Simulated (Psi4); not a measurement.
BaF (SMILES [F][Ba+]), charge +1, singlet, geometry from GFN2-xTB (such geometries of metal compounds can be far from the true shape) (core potentials on Ba).

Psi4 was given this input:
```
memory 2 GB

molecule mol {
1 1
  Ba   -0.000000   -0.000000   -0.325436
  F     0.000000    0.000000    2.024934
}

set basis def2-tzvp
set reference rhf

energy('scf')
print_variables()
```

Q: What does this run give for the total energy, number of basis functions?

A: 
```json
{
 "total_energy": "-124.492334 Ha",
 "number_of_basis_functions": "71"
}
```
